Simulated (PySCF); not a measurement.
One of the candidates below gave these computed data.

All candidates are C3H7FOSi.

| technique | computed result |
| --- | --- |
| Rotational structure | rotational constants A, B, C: 6.865, 1.571, 1.309 GHz [GFN2-xTB] |
| XPS | Si2p3/2 107.9, C1s 289.9, C1s 291.7, C1s 292.5, O1s 539.1, F1s 692.2, Si1s 1847.8 eV [ΔSCF SCAN, pcX-2 on the ionised atom, pcseg-1 elsewhere, spin-free X2C, 2p3/2 from a spin–orbit splitting computed afterwards within the 2p shell] |
| 1H NMR | chemical shifts (computed TMS as zero) by class: 5.13 (2 H), 4.99 (1 H), 4.93 (1 H), 3.73 (3 H) ppm [GIAO PBE0/pcSseg-1] |
| UV, first state | lowest singlet excitation: 6.49 eV (191 nm, f = 0.004) [TDDFT wB97X-D/def2-SVPD] |
| 13C NMR | chemical shifts (computed TMS as zero) by class: 169.8 (1 C), 100.8 (1 C), 55.9 (1 C) ppm [GIAO PBE0/pcSseg-1] |
| Polarisability | 66.6 au [wB97X-D/def2-SVPD] |

Gas-phase values; electronic properties from PySCF, density fitting. Levels stand in brackets. The structure is a single GFN2-xTB conformer in the gas phase; no vibrational or solvent corrections. NMR classes are plain means over equivalent atoms (diastereotopic ones count apart unless rotation or inversion swaps them), as if these changed places fast.

Question: Which candidate is it?
A. `O=C[C@H]([SiH3])CF`
B. `O=C([SiH3])CCF`
C. `C=C(OC)[SiH2]F`

Answer: C. It is `C=C(OC)[SiH2]F`. Numbering: `[CH2:1]=[C:2]([O:3][CH3:4])[SiH2:5][F:6]`. Its formula, C3H7FOSi, gives 1 degree of unsaturation: 0 rings and 1 π bond in the structure found. 3 carbons fall into 3 classes; from least to most shielded: vinylic carbon bearing oxygen [C2] (169.8 ppm), terminal =CH2 carbon [C1] (100.8 ppm), methoxy carbon [C4] (55.9 ppm). Hydrogen classes from least to most shielded: 2 H on a fluorine-bound silicon, Si5 (5.13 ppm), 1 H on a terminal =CH2 carbon, C1 (4.99 ppm), 1 H on a terminal =CH2 carbon, C1 (4.93 ppm), 3 H on a methoxy carbon, C4 (3.73 ppm, a mean of values up to 0.6 ppm apart in this geometry). The core levels belong to: Si2p3/2 107.9 eV, fluorine-bound silicon [Si5]; C1s 289.9 eV, terminal =CH2 carbon [C1]; C1s 291.7 eV, vinylic carbon bearing oxygen [C2]; C1s 292.5 eV, methoxy carbon [C4]; O1s 539.1 eV, ether oxygen [O3]; F1s 692.2 eV, silicon-bound fluorine [F6]; Si1s 1847.8 eV, fluorine-bound silicon [Si5]. The hole state at 291.7 eV has ⟨S²⟩ = 0.84 against 0.75, so that value is less sure. The optimised geometry has point group Cs and is an asymmetric top.

The others, at the same levels:
- `O=C([SiH3])CCF` fails: its computed 13C shifts are 246.5 (1 C), 84.5 (1 C), 58.0 (1 C) ppm, 1H shifts are 5.02 (2 H), 4.00 (3 H), 2.77 (2 H) ppm and rotational constant A is 3.526 GHz (against 6.865 GHz).
- `O=C[C@H]([SiH3])CF` fails: its computed 13C shifts are 201.5 (1 C), 83.7 (1 C), 50.5 (1 C) ppm, core binding energies are Si2p3/2 107.2, C1s 291.0, C1s 293.3, C1s 293.6, O1s 538.0, F1s 692.6, Si1s 1846.9 eV and 1H shifts are 9.89 (1 H), 5.47 (1 H), 5.17 (1 H), 3.98 (3 H), 3.14 (1 H) ppm.

Each candidate is one conformer, not necessarily the lowest. The conformers computed, where there is a choice (atom-mapped SMILES and torsion angles):
- `[CH2:1]=[C:2]([O:3][CH3:4])[SiH2:5][F:6]`: C1–C2–O3–C4 0°, C1–C2–Si5–F6 0°
- `[O:1]=[C:2]([SiH3:3])[CH2:4][CH2:5][F:6]`: O1–C2–C4–C5 117°, C2–C4–C5–F6 66°
- `[O:1]=[CH:2][C@H:3]([SiH3:4])[CH2:5][F:6]`: O1–C2–C3–Si4 100°, C2–C3–C5–F6 159°

Timing: 7 timed runs behind this (inputs of 13 atoms) took 14 s to 3.4 min of wall time each (median 42 s), on one thread of Arm Neoverse V1 or Intel Xeon at 2.5 GHz. Among them: TDDFT wB97X-D/def2-SVPD, 26 s; PBE0/pcSseg-1 NMR shielding (3 runs), 14 to 42 s each; TDDFT PBE0/def2-SVPD, 69 s. Each time covers all that its run computed. The hosts were shared with other jobs, which can slow a run.
